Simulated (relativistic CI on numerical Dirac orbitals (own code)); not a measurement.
**Ac42+: computed level list**

Method of calculation: Dirac-Coulomb-Breit CI, orbitals from a KLI potential per configuration, a model potential for QED, unscaled Slater integrals (own radial code, finite nucleus).

Configurations in the expansion (outside the closed core [Ar] 3d10): 4s²4p⁶4d¹⁰4f, 4s²4p⁶4d⁹4f², 4s²4p⁶4d¹⁰5s, 4s²4p⁵4d¹⁰4f², 4s²4p⁶4d¹⁰5p, 4s4p⁶4d¹⁰4f², 4s²4p⁴4d¹⁰4f³, 4s²4p⁶4d¹⁰5d, 4s²4p⁶4d⁹4f5s, 4s²4p⁶4d⁸4f²5s, 4s²4p⁶4d¹⁰5f, 4s²4p⁶4d⁹5s², 4s²4p⁶4d⁹4f5p, 4p⁶4d¹⁰4f³, 4s²4p⁶4d⁹5s5p, 4s²4p⁶4d¹⁰5g. Levels of other configurations are missing.

The lowest level is 4s²4p⁶4d¹⁰4f ²F°5/2, with 100 % of that term; Hund's rules for 4s²4p⁶4d¹⁰4f give ²F° with J = 5/2, in agreement.

| No. | Configuration | Term | J | E (eV) | % | Next component (%) | jj configuration (%) |
| --- | --- | --- | --- | --- | --- | --- | --- |
| 1 | 4s²4p⁶4d¹⁰4f | ²F° | 5/2 | 0.000 | 100 |  | 4f5/2 (100) |
| 2 | 4s²4p⁶4d¹⁰4f | ²F° | 7/2 | 12.475 | 100 |  | 4f7/2 (100) |
| 3 | 4s²4p⁶4d⁹4f² | ⁴F | 3/2 | 268.159 | 89 | 8 ²D | 4d5/2^5 4f5/2^2 (89) |
| 4 | 4s²4p⁶4d⁹4f² | ⁴F | 5/2 | 268.559 | 44 | 28 ⁴G | 4d5/2^5 4f5/2^2 (95) |
| 5 | 4s²4p⁶4d⁹4f² | ⁴G | 7/2 | 271.689 | 38 | 21 ²F | 4d5/2^5 4f5/2^2 (91) |
| 6 | 4s²4p⁶4d⁹4f² | ²K | 13/2 | 274.207 | 45 | 35 ⁴K | 4d5/2^5 4f5/2^2 (99) |
| 7 | 4s²4p⁶4d⁹4f² | ⁴H | 9/2 | 275.737 | 34 | 23 ²G | 4d5/2^5 4f5/2^2 (95) |
| 8 | 4s²4p⁶4d⁹4f² | ⁴G | 5/2 | 276.384 | 24 | 24 ⁴F | 4d5/2^5 4f5/2^2 (91) |
| 9 | 4s²4p⁶4d⁹4f² | ⁴I | 11/2 | 277.644 | 32 | 24 ²I | 4d5/2^5 4f5/2^2 (97) |
| 10 | 4s²4p⁶4d⁹4f² | ⁴D | 3/2 | 279.402 | 42 | 20 ⁴F | 4d5/2^5 4f5/2^2 (85) |
| 11 | 4s²4p⁶4d⁹4f² | ⁴F | 7/2 | 280.123 | 42 | 26 ⁴D | 4d5/2^5 4f5/2 4f7/2 (93) |
| 12 | 4s²4p⁶4d⁹4f² | ⁴G | 7/2 | 280.299 | 40 | 20 ²F | 4d5/2^5 4f5/2^2 (86) |
| 13 | 4s²4p⁶4d⁹4f² | ⁴P | 1/2 | 281.760 | 57 | 29 ⁴D | 4d5/2^5 4f5/2^2 (83) |
| 14 | 4s²4p⁶4d⁹4f² | ⁴F | 9/2 | 282.551 | 46 | 31 ⁴G | 4d5/2^5 4f5/2 4f7/2 (80) |
| 15 | 4s²4p⁶4d⁹4f² | ⁴F | 5/2 | 283.604 | 41 | 37 ²F | 4d5/2^5 4f5/2 4f7/2 (89) |
| 16 | 4s²4p⁶4d⁹4f² | ⁴K | 15/2 | 283.699 | 72 | 23 ²K | 4d5/2^5 4f5/2 4f7/2 (100) |
| 17 | 4s²4p⁶4d⁹4f² | ⁴H | 9/2 | 283.722 | 26 | 23 ²H | 4d5/2^5 4f5/2^2 (83) |
| 18 | 4s²4p⁶4d⁹4f² | ⁴H | 11/2 | 285.549 | 48 | 37 ⁴G | 4d5/2^5 4f5/2 4f7/2 (96) |
| 19 | 4s²4p⁶4d⁹4f² | ⁴D | 7/2 | 285.595 | 36 | 35 ²G | 4d5/2^5 4f5/2 4f7/2 (94) |
| 20 | 4s²4p⁶4d⁹4f² | ⁴H | 13/2 | 286.902 | 44 | 30 ²I | 4d5/2^5 4f5/2 4f7/2 (96) |
| 21 | 4s²4p⁶4d⁹4f² | ²F | 5/2 | 288.133 | 32 | 32 ⁴D | 4d5/2^5 4f5/2 4f7/2 (90) |
| 22 | 4s²4p⁶4d⁹4f² | ⁴K | 17/2 | 288.294 | 54 | 46 ²L | 4d5/2^5 4f5/2 4f7/2 (82) |
| 23 | 4s²4p⁶4d⁹4f² | ²H | 9/2 | 288.520 | 46 | 28 ²G | 4d5/2^5 4f5/2 4f7/2 (96) |
| 24 | 4s²4p⁶4d⁹4f² | ⁴I | 13/2 | 289.731 | 42 | 26 ²K | 4d5/2^5 4f5/2 4f7/2 (99) |
| 25 | 4s²4p⁶4d⁹4f² | ⁴G | 9/2 | 290.007 | 46 | 23 ²H | 4d5/2^5 4f5/2 4f7/2 (92) |
| 26 | 4s²4p⁶4d⁹4f² | ²H | 11/2 | 290.049 | 31 | 24 ²I | 4d5/2^5 4f5/2 4f7/2 (98) |
| 27 | 4s²4p⁶4d⁹4f² | ²D | 3/2 | 290.140 | 65 | 12 ²P | 4d5/2^5 4f5/2 4f7/2 (90) |
| 28 | 4s²4p⁶4d⁹4f² | ²G | 7/2 | 290.643 | 33 | 29 ²F | 4d5/2^5 4f5/2 4f7/2 (85) |
| 29 | 4s²4p⁶4d⁹4f² | ⁴D | 1/2 | 291.009 | 42 | 35 ²P | 4d5/2^5 4f5/2 4f7/2 (94) |
| 30 | 4s²4p⁶4d⁹4f² | ⁴D | 5/2 | 291.963 | 35 | 23 ²D | 4d5/2^5 4f5/2^2 (62) |
| 31 | 4s²4p⁶4d⁹4f² | ⁴P | 3/2 | 293.822 | 36 | 34 ²D | 4d5/2^5 4f5/2 4f7/2 (91) |
| 32 | 4s²4p⁶4d⁹4f² | ⁴H | 11/2 | 294.255 | 53 | 21 ⁴G | 4d5/2^5 4f5/2 4f7/2 (93) |
| 33 | 4s²4p⁶4d⁹4f² | ²G | 9/2 | 295.767 | 41 | 35 ²H | 4d5/2^5 4f5/2 4f7/2 (92) |
| 34 | 4s²4p⁶4d⁹4f² | ⁴D | 7/2 | 296.027 | 30 | 22 ²G | 4d5/2^5 4f5/2 4f7/2 (93) |
| 35 | 4s²4p⁶4d⁹4f² | ⁴I | 15/2 | 297.014 | 62 | 32 ²K | 4d5/2^5 4f5/2 4f7/2 (58) |
| 36 | 4s²4p⁶4d⁹4f² | ²L | 17/2 | 297.143 | 54 | 46 ⁴K | 4d5/2^5 4f7/2^2 (82) |
| 37 | 4s²4p⁶4d⁹4f² | ²I | 13/2 | 297.922 | 54 | 39 ⁴H | 4d5/2^5 4f7/2^2 (62) |
| 38 | 4s²4p⁶4d⁹4f² | ²F | 7/2 | 298.208 | 46 | 21 ²G | 4d5/2^5 4f7/2^2 (85) |
| 39 | 4s²4p⁶4d⁹4f² | ²D | 5/2 | 298.580 | 33 | 22 ⁴P | 4d5/2^5 4f5/2 4f7/2 (56) |
| 40 | 4s²4p⁶4d⁹4f² | ²H | 11/2 | 299.490 | 48 | 28 ⁴G | 4d5/2^5 4f5/2 4f7/2 (56) |
| 41 | 4s²4p⁶4d⁹4f² | ⁴F | 9/2 | 300.208 | 40 | 31 ²G | 4d5/2^5 4f5/2 4f7/2 (87) |
| 42 | 4s²4p⁶4d⁹4f² | ⁴G | 5/2 | 300.735 | 34 | 29 ²D | 4d5/2^5 4f5/2 4f7/2 (63) |
| 43 | 4s²4p⁶4d⁹4f² | ²H | 11/2 | 301.118 | 50 | 33 ⁴G | 4d5/2^5 4f7/2^2 (90) |
| 44 | 4s²4p⁶4d⁹4f² | ⁴F | 7/2 | 301.591 | 47 | 28 ²F | 4d5/2^5 4f5/2 4f7/2 (84) |
| 45 | 4s²4p⁶4d⁹4f² | ⁴H | 13/2 | 301.932 | 48 | 39 ²I | 4d5/2^5 4f7/2^2 (53) |
| 46 | 4s²4p⁶4d⁹4f² | ²P | 3/2 | 302.567 | 26 | 25 ⁴D | 4d5/2^5 4f5/2 4f7/2 (88) |
| 47 | 4s²4p⁶4d⁹4f² | ²G | 9/2 | 302.929 | 54 | 25 ⁴F | 4d5/2^5 4f7/2^2 (82) |
| 48 | 4s²4p⁶4d⁹4f² | ²P | 1/2 | 303.188 | 42 | 30 ²S | 4d5/2^5 4f5/2 4f7/2 (77) |
| 49 | 4s²4p⁶4d⁹4f² | ²P | 3/2 | 303.907 | 42 | 29 ²D | 4d5/2^5 4f7/2^2 (85) |
| 50 | 4s²4p⁶4d⁹4f² | ²F | 5/2 | 304.068 | 48 | 19 ⁴P | 4d5/2^5 4f5/2 4f7/2 (89) |
| 51 | 4s²4p⁶4d⁹4f² | ²D | 5/2 | 305.816 | 39 | 32 ⁴P | 4d5/2^5 4f7/2^2 (77) |
| 52 | 4s²4p⁶4d⁹4f² | ²K | 15/2 | 305.859 | 62 | 20 ²L | 4d5/2^5 4f7/2^2 (58) |
| 53 | 4s²4p⁶4d⁹4f² | ⁴H | 7/2 | 305.938 | 43 | 32 ²G | 4d5/2^5 4f5/2 4f7/2 (51) |
| 54 | 4s²4p⁶4d⁹4f² | ²H | 11/2 | 306.578 | 51 | 35 ²I | 4d5/2^5 4f7/2^2 (55) |
| 55 | 4s²4p⁶4d⁹4f² | ²P | 3/2 | 308.272 | 32 | 29 ⁴F | 4d5/2^5 4f5/2 4f7/2 (51) |
| 56 | 4s²4p⁶4d⁹4f² | ²I | 13/2 | 312.514 | 48 | 31 ⁴H | 4d5/2^5 4f7/2^2 (80) |
| 57 | 4s²4p⁶4d⁹4f² | ⁴F | 9/2 | 312.608 | 40 | 38 ²G | 4d5/2^5 4f7/2^2 (88) |
| 58 | 4s²4p⁶4d⁹4f² | ²F | 7/2 | 312.729 | 47 | 18 ²G | 4d5/2^5 4f7/2^2 (90) |
| 59 | 4s²4p⁶4d⁹4f² | ⁴F | 7/2 | 314.299 | 29 | 26 ⁴G | 4d5/2^5 4f7/2^2 (49) |
| 60 | 4s²4p⁶4d⁹4f² | ⁴F | 9/2 | 315.150 | 38 | 33 ²H | 4d5/2^5 4f7/2^2 (73) |
| 61 | 4s²4p⁶4d⁹4f² | ²P | 1/2 | 315.981 | 55 | 18 ²S | 4d5/2^5 4f7/2^2 (89) |
| 62 | 4s²4p⁶4d⁹4f² | ⁴K | 11/2 | 316.986 | 64 | 31 ²I | 4d3/2^3 4d5/2^6 4f5/2^2 (95) |
| 63 | 4s²4p⁶4d⁹4f² | ²P | 3/2 | 317.232 | 35 | 34 ²D | 4d5/2^5 4f7/2^2 (89) |
| 64 | 4s²4p⁶4d⁹4f² | ⁴P | 5/2 | 318.603 | 39 | 18 ²F | 4d5/2^5 4f7/2^2 (57) |
| 65 | 4s²4p⁶4d⁹4f² | ²F | 5/2 | 321.251 | 55 | 25 ⁴G | 4d3/2^3 4d5/2^6 4f5/2^2 (90) |
| 66 | 4s²4p⁶4d⁹4f² | ²H | 9/2 | 323.341 | 47 | 43 ⁴I | 4d3/2^3 4d5/2^6 4f5/2^2 (95) |
| 67 | 4s²4p⁶4d⁹4f² | ²D | 5/2 | 325.173 | 74 | 8 ²F | 4d5/2^5 4f7/2^2 (85) |
| 68 | 4s²4p⁶4d⁹4f² | ²P | 1/2 | 327.085 | 62 | 25 ⁴D | 4d3/2^3 4d5/2^6 4f5/2^2 (78) |
| 69 | 4s²4p⁶4d⁹4f² | ⁴H | 7/2 | 327.248 | 62 | 27 ²G | 4d3/2^3 4d5/2^6 4f5/2^2 (76) |
| 70 | 4s²4p⁶4d⁹4f² | ²F | 7/2 | 329.068 | 26 | 25 ²G | 4d3/2^3 4d5/2^6 4f5/2 4f7/2 (84) |

Energies count from the lowest computed level; ° marks odd parity. Filled j subshells are mostly left out of the jj labels.

The mean weight of the leading LS term, summed over parents, in these 70 levels is 47 %, and that of the leading jj configuration (from the same eigenvectors) 83 %, so jj coupling describes them better and the LS labels are nominal.

At this charge energies of transitions that change n are usually good to better than 1 %, and those within a shell (Δn = 0) to a few per cent.

LS names give the leading component of a level, which can be under half, so a name can repeat, a term be missing and a line seem to break the LS rules.

The run behind this took 1.2 s (wall time) on one thread (processor not recorded).
